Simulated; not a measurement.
C₃H₁₂AsIn⁻, that is In(AsMe3)H3 with one electron more. Total charge -1; doublet. Geometry PBE-D4/def2-SVP, that of the neutral singlet.

Cartesian coordinates in Å:
```
In -2.136 0.914 -1.604
As -0.015 0.004 -0.003
C 1.092 -1.437 -0.746
C 1.356 1.322 0.480
C -0.464 -0.736 1.759
H 1.902 -1.715 -0.043
H 1.529 -1.095 -1.704
H 0.452 -2.317 -0.945
H 1.800 1.735 -0.446
H 0.878 2.149 1.040
H 2.148 0.860 1.101
H -0.990 0.037 2.352
H -1.144 -1.599 1.624
H 0.450 -1.061 2.295
H -3.075 -0.567 -1.565
H -1.166 1.260 -3.025
H -2.618 2.247 -0.570
```

In the def2 sets In takes a core potential; there is no spin–orbit coupling. At PBE-D4/def2-TZVPD, BLYP-D4/def2-TZVPD, PBE0-D4/def2-TZVPD the highest occupied level of the charge -1 doublet lies above zero (up to 1.83 eV). By energy differences it is unbound by 0.44 eV (vertical, against the charge 0 singlet, at BLYP-D4/def2-TZVPD) and held by the finite basis.

Q: Estimate the α-spin orbital energies around the gap (eV) with PBE-D4/def2-TZVPD, BLYP-D4/def2-TZVPD, PBE0-D4/def2-TZVPD.

A: 
| orbital | PBE-D4/def2-TZVPD | BLYP-D4/def2-TZVPD | PBE0-D4/def2-TZVPD |
| --- | --- | --- | --- |
| HOMO−5 | -5.05 | -4.88 | -6.33 |
| HOMO−4 | -5.04 | -4.87 | -6.32 |
| HOMO−3 | -3.16 | -3.02 | -4.24 |
| HOMO−2 | -3.06 | -2.97 | -4.24 |
| HOMO−1 | -3.06 | -2.97 | -4.23 |
| HOMO | 1.72 | 1.83 | 1.54 |
| LUMO | 2.13 | 2.20 | 2.58 |
| LUMO+1 | 2.34 | 2.45 | 2.84 |
| LUMO+2 | 2.35 | 2.45 | 2.84 |
| LUMO+3 | 2.46 | 2.59 | 2.93 |
| LUMO+4 | 3.16 | 3.31 | 3.62 |
| LUMO+5 | 3.16 | 3.31 | 3.62 |
| β HOMO | -3.03 | -2.95 | -4.21 |
| β LUMO | 1.99 | 2.01 | 2.48 |

Wall-clock times with 17 atoms in the input: BLYP-D4/def2-TZVPD single point, 20 s; PBE-D4/def2-TZVPD single point, 34 s; PBE0-D4/def2-TZVPD single point, 77 s. They ran on 4 threads of Arm Neoverse V1. Launch command: `dft run in.yaml --threads 4 --pin off --events-out ev --progress --plain --max-ram 4787MiB`. The times give a sense of scale, and aren't a controlled comparison. The hosts were shared, so the times are rough. The program was a development build.
